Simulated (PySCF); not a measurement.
The aim was a calculation of iminoborane (H₂BN), singlet, at a GFN2-xTB geometry with MP2/cc-pVDZ (PySCF).

Input for PySCF:
```python
from pyscf import gto, scf, mp

mol = gto.M(
    atom='''
B     0.69743449    0.01758553    0.01585591
N    -0.54198802   -0.01075454   -0.01043728
H     1.83680038    0.04037551    0.03791482
H    -1.53005672   -0.05302143   -0.04413341
''',
    basis='cc-pvdz',
    verbose=4,
)

mf = scf.RHF(mol)
mf.max_cycle = 3
mf.kernel()

pt = mp.MP2(mf)
pt.kernel()
print('E(MP2) = %.10f' % pt.e_tot)
```

The log (banner, timings and long lists left out):

```

nuclear repulsion = 23.9012542533369
number of shells = 16
number of NR pGTOs = 66
number of NR cGTOs = 38
basis = cc-pvdz
ecp = {}

******** <class 'pyscf.scf.hf.RHF'> ********
method = RHF
initial guess = minao
damping factor = 0
level_shift factor = 0
DIIS = <class 'pyscf.scf.diis.CDIIS'>
diis_start_cycle = 1
diis_space = 8
diis_damp = 0
SCF conv_tol = 1e-09
SCF conv_tol_grad = None
SCF max_cycles = 3
direct_scf = True
direct_scf_tol = 1e-13
Set gradient conv threshold to 3.16228e-05
Initial guess from minao.
init E= -80.3972226034757
  HOMO = -0.356213898507569  LUMO = 0.097624811109666  gap/eV = 12.34958
cycle= 1 E= -80.2564414638424  delta_E= 0.141  |g|= 0.37  |ddm|= 1.69
  HOMO = -0.372327727026789  LUMO = 0.173527870996454  gap/eV = 14.85349
cycle= 2 E= -80.2861728385395  delta_E= -0.0297  |g|= 0.245  |ddm|= 0.39
  HOMO = -0.427600918724881  LUMO = 0.170909620190906  gap/eV = 16.28630
cycle= 3 E= -80.2993372424527  delta_E= -0.0132  |g|= 0.0405  |ddm|= 0.157
SCF not converged.
SCF energy = -80.2993372424527

******** <class 'pyscf.mp.mp2.RMP2'> ********
nocc = 7, nmo = 38
Init E(MP2) = -0.255444647457447
cycle = 1  E_corr(MP2) = -0.254477630338443  dE = 0.000967017119  norm(t2) = 0.00148194
cycle = 2  E_corr(MP2) = -0.254484681882346  dE = -7.0515439e-06  norm(t2) = 1.19935e-05
cycle = 3  E_corr(MP2) = -0.254484633751036  dE = 4.81313104e-08  norm(t2) = 1.01052e-07
E(RMP2) = -80.5538218762037  E_corr = -0.254484633751036
E(SCS-RMP2) = -80.5510412515234  E_corr = -0.251704009070715
E_corr(same-spin) = -0.0619356362659942
E_corr(oppo-spin) = -0.192548997485042
E(MP2) = -80.5538218762
```

Q: What went wrong, and how is it mended?

A: max_cycle is too small for the SCF. The run doesn't converge: `SCF not converged.`. Mend: leave the default of 50.
```diff
 mf = scf.RHF(mol)
-mf.max_cycle = 3
 mf.kernel()
```
The mended run converges to -80.55411 Eh.
